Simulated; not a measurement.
Results of a calculation; reference values are marked as such.
Po19+, configuration [Kr] 4d10 4f14 5s2 5p3. Code: a radial shooting solver on a logarithmic mesh with Libxc functionals. Model: scalar-relativistic Kohn-Sham, r2SCAN, spin-polarised, spherical densities, finite nucleus; open shells are filled with parallel spins first (spin-orbit coupling, left out, can overturn this in heavy ions); meta-GGA in the generalised Kohn-Sham scheme; Fermi nuclear charge, rms radius 5.5628 fm.

Normalised radial functions P(r) = r R(r), r in bohr:

```
   r/bohr * 4d down (the largest magnitude, 1.6, reaches the edge; | marks zero)
0.0007777                             *
  0.00116                             *
 0.001731                             *
 0.002562                             *
 0.003821                             *
 0.005701                             *
 0.008505                             *
  0.01269                             *
  0.01878                             |*
  0.02801                             |  *
  0.04179                             |      *
  0.06234                             |            *
  0.09226                             |                 *
   0.1376                             |            *
   0.2053                       *     |
   0.3063  *                          |
   0.4533  *                          |
   0.6763                 *           |
    1.009                           * |
    1.505                             *
    2.228                             *
```

4d down: eigenvalue -880.82 eV, 1 radial node at r = 0.185 bohr, <r> = 0.409 bohr, 90 % of the charge inside 0.606 bohr.

The calculation behind this needed 0.24 s (wall time) on one thread (processor not recorded).
